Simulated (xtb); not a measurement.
xtb input (GFN-FF):

```bash
xtb mol.xyz --gfnff --opt tight --chrg 0 --uhf 0
```
mol.xyz:
```
11

C     -2.69704675    -0.38366953     0.45767947
C     -1.59935780    -0.72413301    -0.55639801
Si     0.07421089    -0.05571075    -0.12305418
Cl     1.44707849    -0.57873246    -1.55338441
Cl     0.70546924    -0.79726770     1.68329422
Cl     0.02484288     1.99150188     0.01025616
H     -3.65308854    -0.80506665     0.14419453
H     -2.46250942    -0.78444825     1.44445409
H     -2.82357974     0.69498600     0.55691220
H     -1.84808071    -0.33528600    -1.54809601
H     -1.48890718    -1.80694841    -0.66521661
```

Output:

```
           -------------------------------------------------
          |                Calculation Setup                |
           -------------------------------------------------

          ==================== Thresholds ====================
          CN  :   150.00000
          rep :   500.00000
          disp:  2500.00000
          HB1 :   250.00000
          HB2 :   450.00000

          Pauling EN used:
          Z : 1  EN :  2.20
          Z : 6  EN :  2.55
          Z :14  EN :  1.90
          Z :17  EN :  3.16
          electric field strengths (au): 0.000

           -------------------------------------------------
          |           Force Field Initialization            |
           -------------------------------------------------

          distances ...
          ----------------------------------------
          generating topology and atomic info file ...
          pair mat ...
          computing topology distances matrix with Floyd-Warshall algo ...
          making topology EEQ charges ...
          #fragments for EEQ constrain: 1
          ----------------------------------------
          generating topology and atomic info file ...
          pair mat ...
          computing topology distances matrix with Floyd-Warshall algo ...
          making topology EEQ charges ...
          #fragments for EEQ constrain: 1
          rings ...
          # BATM   54
          # H in HB   0

  atom   neighbors  erfCN metchar sp-hybrid imet pi  qest     coordinates
    1  C       4    3.50   0.00         3    0    0  -0.060   -5.096680   -0.725030    0.864889
    2  C       4    3.48   0.00         3    0    0  -0.062   -3.022348   -1.368413   -1.051440
    3  Si      4    3.50   0.02         3    0    0   0.262    0.140238   -0.105278   -0.232539
    4  Cl      1    0.98   0.00         0    0    0  -0.143    2.734582   -1.093646   -2.935471
    5  Cl      1    0.98   0.00         0    0    0  -0.143    1.333144   -1.506618    3.180965
    6  Cl      1    0.98   0.00         0    0    0  -0.143    0.046946    3.763393    0.019381
    7  H       1    0.97   0.00         0    0    0   0.058   -6.903337   -1.521355    0.272488
    8  H       1    0.97   0.00         0    0    0   0.058   -4.653468   -1.482392    2.729623
    9  H       1    0.97   0.00         0    0    0   0.058   -5.335792    1.313333    1.052412
   10  H       1    0.97   0.00         0    0    0   0.059   -3.492366   -0.633599   -2.925477
   11  H       1    0.97   0.00         0    0    0   0.059   -2.813627   -3.414638   -1.257077

          #atoms :   11
          #bonds :   10
          #angl  :   18
          #tors  :   18
          #nmol  :   1
          #optfrag :   1
           -------------------------------------------------
          |                   G F N - F F                   |
[...]
Cl           0.67101896004253       -0.81075545575184        1.72559349085695
Cl          -0.02008044278245        2.02092594400844        0.02681177912294
H           -3.65657962593340       -0.77750991867231        0.19154880664922
H           -2.39946839193443       -0.77466183449435        1.42833295657822
H           -2.75913845212191        0.69903502358814        0.54423304483584
H           -1.88267440697145       -0.35420394833034       -1.57168607838353
H           -1.52223640309415       -1.83104734606242       -0.68569849522880

 Bond Distances (Angstroems)
 ---------------------------
C1-C2=1.5052         C1-H7=1.0923         C1-H8=1.0919         C1-H9=1.0919         C2-C1=1.5052         C2-Si3=1.8769
C2-H10=1.0918        C2-H11=1.0918        Si3-C2=1.8769        Si3-Cl4=2.0917       Si3-Cl5=2.0894       Si3-Cl6=2.0894
Cl4-Si3=2.0917       Cl5-Si3=2.0894       Cl6-Si3=2.0894       H7-C1=1.0923         H8-C1=1.0919         H9-C1=1.0919
H10-C2=1.0918        H11-C2=1.0918
 C  H  Rav=1.0919 sigma=0.0002  Rmin=1.0918  Rmax=1.0923     5
 C  C  Rav=1.5052 sigma=0.0000  Rmin=1.5052  Rmax=1.5052     1
 Si C  Rav=1.8769 sigma=0.0000  Rmin=1.8769  Rmax=1.8769     1
 Cl Si Rav=2.0902 sigma=0.0011  Rmin=2.0894  Rmax=2.0917     3

 selected bond angles (degree)
 --------------------
H7-C1-C2=112.07                H8-C1-C2=111.07                H8-C1-H7=107.69                H9-C1-C2=111.07
H9-C1-H7=107.69                H9-C1-H8=107.03                Si3-C2-C1=111.12               H10-C2-C1=111.96
H10-C2-Si3=107.08              H11-C2-C1=111.96               H11-C2-Si3=107.08              H11-C2-H10=107.37
Cl4-Si3-C2=111.61              Cl5-Si3-C2=110.66              Cl5-Si3-Cl4=108.05             Cl6-Si3-C2=110.66
Cl6-Si3-Cl4=108.05             Cl6-Si3-Cl5=107.67

 selected dihedral angles (degree)
 ---------------------------------
Si3-C2-C1-H7=180.00           Si3-C2-C1-H8=300.50           Si3-C2-C1-H9= 59.50           H10-C2-C1-H7= 60.32
H10-C2-C1-H8=180.82           H10-C2-C1-H9=299.82           H11-C2-C1-H7=299.68           H11-C2-C1-H8= 60.18
H11-C2-C1-H9=179.18           Cl4-Si3-C2-C1=180.00          Cl4-Si3-C2-H10=302.55         Cl4-Si3-C2-H11= 57.45
Cl5-Si3-C2-C1= 59.63          Cl5-Si3-C2-H10=182.18         Cl5-Si3-C2-H11=297.09         Cl6-Si3-C2-C1=300.37
Cl6-Si3-C2-H10= 62.91         Cl6-Si3-C2-H11=177.82
           -------------------------------------------------
          |                Final Singlepoint                |
           -------------------------------------------------
         :::::::::::::::::::::::::::::::::::::::::::::::::::::
         ::                     SUMMARY                     ::
         :::::::::::::::::::::::::::::::::::::::::::::::::::::
         :: total energy              -1.186113024190 Eh    ::
         :: gradient norm              0.000058433673 Eh/a0 ::
         ::.................................................::
         :: bond energy               -1.236275706391 Eh    ::
         :: angle energy               0.012572741117 Eh    ::
         :: torsion energy             0.000001810410 Eh    ::
         :: repulsion energy           0.067901806440 Eh    ::
         :: electrostat energy        -0.021592542613 Eh    ::
         :: dispersion energy         -0.008250761986 Eh    ::
         :: HB energy                  0.000000000000 Eh    ::
         :: XB energy                  0.000000000000 Eh    ::
         :: bonded atm energy         -0.000470371166 Eh    ::
         :: external energy            0.000000000000 Eh    ::
         :: add. restraining           0.000000000000 Eh    ::
         :: total charge              -0.000000000000 e     ::
         :::::::::::::::::::::::::::::::::::::::::::::::::::::

           -------------------------------------------------
          |                Property Printout                |
           -------------------------------------------------

molecular dipole:
                 x           y           z       tot (Debye)
 q only:       -1.431      -0.429      -0.133       3.812
           -------------------------------------------------
          |                Geometry Summary                 |
           -------------------------------------------------

      molecular mass/u    :      163.5054870
   center of mass at/Å    :        0.0838785       0.0282064       0.0128935
  moments of inertia/u·Å² :        0.3652716E+03   0.4358820E+03   0.4803600E+03
rotational constants/cm⁻¹ :        0.4615096E-01   0.3867476E-01   0.3509374E-01
Note: The following floating-point exceptions are signalling: IEEE_UNDERFLOW_FLAG IEEE_DENORMAL
normal termination of xtb

 * 10 selected distances

     #   Z          #   Z                                           value/Å
     1   6 C        2   6 C                                       1.5051619
     2   6 C        3  14 Si                                      1.8768839
     3  14 Si       4  17 Cl                                      2.0917037 (max)
     3  14 Si       5  17 Cl                                      2.0894054
     3  14 Si       6  17 Cl                                      2.0894054
     1   6 C        7   1 H                                       1.0922724
     1   6 C        8   1 H                                       1.0918658
     1   6 C        9   1 H                                       1.0918658
     2   6 C       10   1 H                                       1.0918198 (min)
     2   6 C       11   1 H                                       1.0918198

 * 4 distinct bonds (by element types)

   Z      Z             #   av. dist./Å        max./Å        min./Å
   1 H    6 C           5     1.0919287     1.0922724     1.0918198
   6 C    6 C           1     1.5051619     1.5051619     1.5051619
   6 C   14 Si          1     1.8768839     1.8768839     1.8768839
  14 Si  17 Cl          3     2.0901715     2.0917037     2.0894054

optimized geometry written to: xtbopt.xyz

           -------------------------------------------------
          | TOTAL ENERGY               -1.186113024190 Eh   |
          | GRADIENT NORM               0.000058433673 Eh/α |
           -------------------------------------------------
########################################################################
[WARNING] Runtime exception occurred
-1- gfnff_setup: Could not read topology file.
########################################################################

------------------------------------------------------------------------
------------------------------------------------------------------------
 total:
 SCF:
 ANC optimizer:
```
